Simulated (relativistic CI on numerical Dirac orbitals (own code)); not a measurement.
Inner-shell lines of Bi58+

These numbers are calculated, not measured: Dirac-Coulomb-Breit CI, separate exchange-only KLI orbitals for each configuration, model QED, unscaled Slater integrals (own radial code, finite nucleus).

Configuration list (outside the closed core 1s2 2s2 3s2 3p6): 2p6.3d7, 2p5.3d8, 2p5.3d7.4s. Levels of other configurations are missing.

The table holds the strongest lines. The upper levels have an inner-shell vacancy. Auger decay, open to those above the ionisation limit, is not computed, and radiative decays to configurations outside the model are missing too. Absolute energies can be off by a few tenths of a per cent, so close lines can change order. LS names give the leading component, which can be well under half, for lower levels too. Brackets number the levels in order of energy.

```tsv
λ (Å)	Upper	Lower	A (s⁻¹)	gA (s⁻¹)
1.12022	2p5.3d8 2G°_7/2 [36]	2p6.3d7 2F_7/2 [10]	1.38e+15	1.10e+16
1.11967	2p5.3d8 2H°_11/2 [34]	2p6.3d7 2H_11/2 [9]	9.10e+14	1.09e+16
1.11954	2p5.3d8 4F°_9/2 [23]	2p6.3d7 4F_9/2 [1]	2.14e+15	2.14e+16
1.11891	2p5.3d8 2D°_5/2 [26]	2p6.3d7 2D_5/2 [3]	2.15e+15	1.29e+16
1.11871	2p5.3d8 2D°_5/2 [46]	2p6.3d7 2G_7/2 [17]	1.93e+15	1.16e+16
1.11869	2p5.3d8 2P°_3/2 [48]	2p6.3d7 2D_5/2 [18]	2.57e+15	1.03e+16
1.11866	2p5.3d8 2G°_7/2 [45]	2p6.3d7 2H_9/2 [15]	2.34e+15	1.88e+16
1.11809	2p5.3d8 2P°_3/2 [28]	2p6.3d7 2D_5/2 [3]	2.84e+15	1.14e+16
1.11784	2p5.3d8 2G°_9/2 [40]	2p6.3d7 2H_11/2 [9]	3.10e+15	3.10e+16
1.11769	2p5.3d8 4S°_3/2 [39]	2p6.3d7 4P_5/2 [7]	3.14e+15	1.26e+16
1.11714	2p5.3d8 2G°_7/2 [38]	2p6.3d7 4F_9/2 [5]	2.67e+15	2.14e+16
1.11702	2p5.3d8 2F°_7/2 [25]	2p6.3d7 4F_9/2 [1]	3.53e+15	2.82e+16
1.11678	2p5.3d8 2D°_5/2 [37]	2p6.3d7 4F_7/2 [4]	1.69e+15	1.02e+16
0.934632	2p5.3d8 2G°_9/2 [61]	2p6.3d7 2H_11/2 [9]	2.06e+15	2.06e+16
0.934578	2p5.3d8 2F°_5/2 [68]	2p6.3d7 2F_7/2 [10]	1.75e+15	1.05e+16
0.934138	2p5.3d8 2H°_9/2 [113]	2p6.3d7 2H_9/2 [15]	1.33e+15	1.33e+16
0.933961	2p5.3d8 2G°_9/2 [61]	2p6.3d7 4F_9/2 [5]	9.91e+14	9.91e+15
0.933743	2p5.3d8 2D°_5/2 [118]	2p6.3d7 2G_7/2 [17]	1.90e+15	1.14e+16
0.933613	2p5.3d8 2D°_3/2 [172]	2p6.3d7 2D_3/2 [19]	2.74e+15	1.10e+16
0.93289	2p5.3d8 2F°_7/2 [128]	2p6.3d7 2H_9/2 [15]	1.69e+15	1.35e+16
```

Timing: the run behind this took 0.32 s of wall time on one thread (processor not recorded).
